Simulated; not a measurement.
Reactions of `COBCl`.

Computed with an electronic-structure code on PBE0-D4/def2-TZVP structures; ΔE is electronic, products minus reactants. CCSD(T)/CBS adds triple-zeta CCSD(T) − MP2 to the extrapolated MP2 energy (def2 sets, frozen cores). This one scheme is used for every species, atoms too. Open shells (•) are unrestricted, without spin–orbit coupling. Spin–orbit coupling would lower the free atoms: a little for B, C, Cl, O. def2 core potentials past Kr. For Te outer-core shells are correlated without core-valence functions, so the limit isn't a true one: a few kJ/mol of doubt a bond, and 10 to 20 or more in all where bonds break to atoms. Each species was taken in one conformer, which may not be the lowest.

(1) Order these by ΔE at CCSD(T)/CBS, lowest first. (An estimate is asked.)
A. `COBCl` → `[CH2]` (triplet) + `OBCl`
B. `COBCl` → `BCl` + `C=O`
C. `COBCl` + `O[SiH3]` → `[SiH3]OBCl` + CH₃OH
D. `COBCl` + H₂Te → `ClB[TeH]` + CH₃OH
E. `COBCl` + H–F → `COBF` + HCl
F. `COBCl` → `[BH]OC`• + Cl•
G. `COBCl` + NH₃ → `NBCl` + CH₃OH
H. `COBCl` → B• + C• + Cl• + 4 H• + O•

Largest T1 diagnostic: 0.015, for `[BH]OC`•.

Results:

(1) E (-12.5 kcal/mol), C (+0.5 kcal/mol), G (+2.6 kcal/mol), D (+19.5 kcal/mol), B (+60.6 kcal/mol), A (+90.9 kcal/mol), F (+126.8 kcal/mol), H (+732.6 kcal/mol).

Wall-clock times of runs on species here (2 to 8 atoms): PBE0-D4/def2-TZVP relaxation (16 runs), 0.65 to 48 s each; PBE0-D4/def2-TZVP vibrational analysis (16 runs), 1.2 s to 3.2 min each. They ran on 2 threads of AMD EPYC 7R13 or Arm Neoverse V2 (where recorded). Some hosts were shared with other jobs. The program was a development build.
